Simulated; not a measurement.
Total energies of the cluster Ge₂C₂⁺ from the program at r2SCAN-D4/def2-TZVP, gas phase (1 Eh = 27.2114 eV = 2625.5 kJ/mol). The reference geometry is relaxed at r2SCAN-D4/def2-SVP.

```xyz
4

Ge   -0.9306   -1.8365    1.4466
Ge    0.9217    1.8409   -1.4468
C     0.2359    0.4596   -0.3614
C    -0.2270   -0.4639    0.3616
```

| state | geometry | energy (Eh) |
| --- | --- | --- |
| charge 1 doublet | reference | -4229.79219 |
| charge 0 triplet | reference | -4230.06256 |
| charge 1 quartet | relaxed at r2SCAN-D4/def2-SVP | -4229.70896 |

(1) Work out the vertical electron affinity, to the triplet.

(2) Which of the charge 1 states is lowest, and how far above it are the others?

(1) E(charge 1 doublet) − E(charge 0 triplet) = -4229.79219 − (-4230.06256) = 0.27037 Eh = 7.36 eV.

(2) The doublet. quartet: -4229.70896 − (-4229.79219) = 0.08323 Eh = 218.5 kJ/mol.

The structure comes from a short search, and lower isomers may exist.

Time and hardware: 3 timed runs behind this (r2SCAN-D4/def2-TZVP single point; inputs of 4 atoms) took 6.5 to 23 s of wall time each, on 4 threads of Arm Neoverse V1. The hosts were shared, and the program was a development build.
